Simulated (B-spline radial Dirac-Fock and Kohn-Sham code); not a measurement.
**X-ray scattering factor of I⁷⁺**

System: iodine as I⁷⁺ in the configuration [Kr] 4d9 5p1 (an excited configuration).

Model: configuration-average Dirac-Fock orbitals. Program: a radial B-spline solver. f₀ is the Fourier transform of the spherical electron density, S the Waller-Hartree incoherent function, and s = sin θ/λ. The electron scattering factor follows from the Mott-Bethe formula f_e = 0.023934 Å⁻¹·(Z − f₀)/s².

| s (Å⁻¹) | f₀ | S | f_e (Å) |
| --- | --- | --- | --- |
| 0 | 46.000 | 0.000 | – |
| 0.05 | 45.651 | 0.381 | 70.355 |
| 0.1 | 44.647 | 1.407 | 19.993 |
| 0.15 | 43.100 | 2.817 | 10.531 |
| 0.2 | 41.162 | 4.377 | 7.083 |
| 0.25 | 38.987 | 5.961 | 5.366 |
| 0.3 | 36.708 | 7.519 | 4.333 |
| 0.35 | 34.425 | 9.034 | 3.629 |
| 0.4 | 32.212 | 10.493 | 3.110 |
| 0.45 | 30.119 | 11.892 | 2.704 |
| 0.5 | 28.181 | 13.238 | 2.376 |
| 0.6 | 24.836 | 15.796 | 1.872 |
| 0.7 | 22.202 | 18.180 | 1.504 |
| 0.8 | 20.176 | 20.355 | 1.228 |
| 0.9 | 18.594 | 22.290 | 1.017 |
| 1 | 17.295 | 23.980 | 0.855 |
| 1.1 | 16.154 | 25.446 | 0.729 |
| 1.2 | 15.091 | 26.726 | 0.630 |
| 1.4 | 13.074 | 28.882 | 0.488 |
| 1.6 | 11.201 | 30.684 | 0.391 |
| 1.8 | 9.563 | 32.244 | 0.321 |
| 2 | 8.229 | 33.609 | 0.268 |
| 2.5 | 6.142 | 36.340 | 0.179 |
| 3 | 5.134 | 38.351 | 0.127 |
| 3.5 | 4.478 | 39.874 | 0.095 |
| 4 | 3.890 | 41.047 | 0.073 |
| 5 | 2.826 | 42.648 | 0.048 |
| 6 | 2.066 | 43.589 | 0.034 |

f₀ starts at the number of electrons, 46, and has fallen to half at s ≈ 0.67 Å⁻¹. The sum of ⟨r²⟩ over the electrons is 19.14 bohr². For an ion f_e diverges as s goes to zero, because of the net charge.

Values without a named source are computed, but for edge energies of neutral atoms, which are taken from tables.
